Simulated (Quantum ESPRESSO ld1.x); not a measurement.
Values are calculated unless marked as measured or tabulated.
Q: Species: Lr100+. Configuration: [He] 2s1. Code: ld1.x of Quantum ESPRESSO 7.5. Model: scalar-relativistic Kohn-Sham, LDA (Slater exchange, Perdew-Zunger correlation), spin-polarised, spherical densities, point nucleus; open shells are filled with parallel spins first. Some entries of the table are withheld. Estimate them.

orbital  occ.  eigenvalue (eV)  <1/r> (bohr^-1)
1s up       1          -169928            155.1
1s down     1          -169876            155.1
2s up       1         -43757.3            37.94
2s down     0         -43581.3            37.93
2p up       0         -37477.1            29.19
2p down     0         -37313.7            29.20
3s up       0              (1)            15.26
3s down     0              (2)            15.21
3d up       0         -15660.6              (3)
3d down     0         -15572.9              (4)

A: 
(1) 3s up eigenvalue (eV): -18365.8
(2) 3s down eigenvalue (eV): -18307.6
(3) 3d up <1/r> (bohr^-1): 11.78
(4) 3d down <1/r> (bohr^-1): 11.71

Run time: the run behind this took 0.71 s of wall time on one thread (processor not recorded).
